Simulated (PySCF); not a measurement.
# NMR problem set

[PySCF 2.14: PBE0/pcSseg-1 with gauge-including orbitals; geometry from GFN2-xTB; single conformer; one averaged value for each set of equivalent atoms; no solvent model; non-relativistic]

δ = σ(ref) − σ, references computed at the same level: TMS for $^{1}$H (σref 31.72) and $^{13}$C (σref 186.93). Where no couplings were computed, multiplicities follow the n + 1 count of equivalent neighbours, and m marks all less simple cases (inequivalent or close neighbours, rings, F or P nearby). Shifts are as computed. Against solution values, carbons near 30 ppm lie about +3 ppm off and those near 130 ppm about +5 ppm. Of 1211 compounds with measured shifts, 218 miss one by over three times the rms of a fit or turn the order of signals round; such compounds aren't used in these exercises.

(1) C₆H₆O₂. $^{1}$H NMR (300 MHz, computed): δ 7.31 (m, 1H), 6.21 (d, 1H), 5.89 (d, 1H), 2.33 (s, 3H). $^{13}$C{$^{1}$H} NMR (computed): δ 172.9, 164.0, 149.4, 119.6, 107.7, 23.8. Give a structure.

(2) C₆H₆O₂. $^{1}$H NMR (400 MHz, computed): δ 8.27 (m, 1H), 7.46 (m, 1H), 6.86 (m, 1H), 2.50 (s, 3H). $^{13}$C{$^{1}$H} NMR (computed): δ 195.5 (C), 153.1 (CH), 147.6 (CH), 133.1 (C), 117.2 (CH), 31.0 (CH3). What is it?

Answers

(1) SMILES Cc1cccc(=O)o1. Rings plus π bonds: 4 (1 ring in the answer). 6 carbon signals for 6 carbons: no two carbons are equivalent. Carbon types of the structure: 2 × C, 3 × CH, 1 × CH3, which accounts for all hydrogens. δC 172.9: unsaturated ring carbon. δC 164.0: ring carbonyl carbon. δC 149.4, 119.6, 107.7: unsaturated ring CH. δC 23.8: methyl carbon on an unsaturated ring; a saturated carbon with 1 carbon neighbour and no heteroatom attached.

The data come from this structure; uniqueness wasn't tested.

(2) `c1(C(C)=O)ccoc1`. Rings plus π bonds: 4 (1 ring in the answer). 6 carbon signals for 6 carbons: no two carbons are equivalent. Carbon types of the structure: 2 × C, 3 × CH, 1 × CH3, which accounts for all hydrogens. δC 195.5: ketone carbonyl carbon; the double bond to the heteroatom, with no lone-pair donor beside it, deshields it most. δC 153.1, 147.6: aromatic CH next to the ring oxygen. δC 133.1: substituted aromatic carbon. δC 117.2: aromatic CH.

The data come from this structure; uniqueness wasn't tested.

Cost: of two timed runs behind this (PBE0/pcSseg-1 NMR shielding; inputs of 14 atoms), the shorter needed 22 s of wall time and the longer 80 s, on one thread of Intel Xeon at 2.5 GHz (where recorded). Some hosts were shared with other jobs, which can slow a run.
